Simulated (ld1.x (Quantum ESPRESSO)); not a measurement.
# Cf: one change to a TM potential, before and after

californium, norm-conserving Troullier–Martins (Kleinman–Bylander form), made with ld1.x (Quantum ESPRESSO) 7.5 (PW91, scalar-relativistic). Core [Xe] 4f14 5d10, reference 5f9 6s2 6p6 6d0 7s0 7p0 (charge +3). Waves: 6s (bound): rc 2.05 bohr; 6p (bound): rc 2.00 bohr; 5f (bound): rc 1.25 bohr; 6d (bound, empty): rc 2.85 bohr. Local part: the d channel. Core correction: none.

Change: all radii scaled by about 1.07 (s 2.18, p 2.12, d 3.04, f 1.34 bohr).

Cutoffs: the cutoffs (Ry, on a coarse ladder) from which the occupation-weighted sum of valence levels, in a spherical-Bessel basis at the reference potential, stays within 10 and 1 mRy of its value at 400 Ry; they do not see the model core or the augmentation charge, which bear on the density cutoff. Errors are all-electron minus pseudo energies relative to the spin-unpolarised reference configuration.

Q: Predict the effect on cutoff, ghosts and configuration errors.

A: The potential gets neither clearly harder nor softer (160 Ry and 200 Ry → 160 Ry and 180 Ry); the f channel sets the loose cutoff, while the largest relative change is in p, which becomes softer; of the 7 tests that both files solve, the error grows in 1 and shrinks in 3 by more than 15 % and 0.3 meV (median size 209.3 → 171.1 meV); neither file shows a bound ghost at the reference potential, the only one tested.

```csv
quantity,base,changed
"cutoff, loose",160 Ry,160 Ry
"cutoff, tight",200 Ry,180 Ry
loose cutoff by channel (10 mRy a level),"s 21 Ry, p 25 Ry, f 140 Ry","s 18 Ry, p 21 Ry, f 140 Ry"
bound ghosts,none,none
"error for 5f10 6s2 6p6 6d0 7s2 7p0, meV [ΔE -44.58 eV]",+1579,+1729
"error for 5f10 6s2 6p6 6d0 7s1 7p0, meV [ΔE -37.95 eV]",+1041,+1141
"error for 5f10 6s2 6p6 6d0 7s0 7p0, meV [ΔE -25.57 eV]",-82,-68
"error for 5f8 6s2 6p6 6d0 7s0 7p0, meV [ΔE 40.90 eV]",+25,+45
"error for 5f11 6s2 6p6 6d0 7s0 7p0, meV [ΔE -37.62 eV]",-209,-171
"error for 5f10 6s2 6p6 6d1 7s0 7p0, meV [ΔE -35.00 eV]",-48,-36
"error for 5f10 6s1 6p6 6d0 7s2 7p0, meV [ΔE 17.36 eV]",+3020,+3260
```

Base: These tests converged, but a pseudo level misses the all-electron one widely, so the file describes the atom poorly there or has found another state: 5f10 6s2 6p6 6d0 7s2 7p0: 5f by 1.3 eV (a node warning on the way); 5f8 6s2 6p6 6d0 7s0 7p0: empty 7s by 4.2 eV (a node warning on the way). Changed file: These tests converged, but a pseudo level misses the all-electron one widely, so the file describes the atom poorly there or has found another state: 5f10 6s2 6p6 6d0 7s2 7p0: 5f by 1.3 eV (a node warning on the way); 5f8 6s2 6p6 6d0 7s0 7p0: empty 7s by 4.2 eV (a node warning on the way).

Cost: of two timed runs behind this, the shorter took 4.5 s of wall time and the longer 7.5 s, on one thread (processor not recorded).
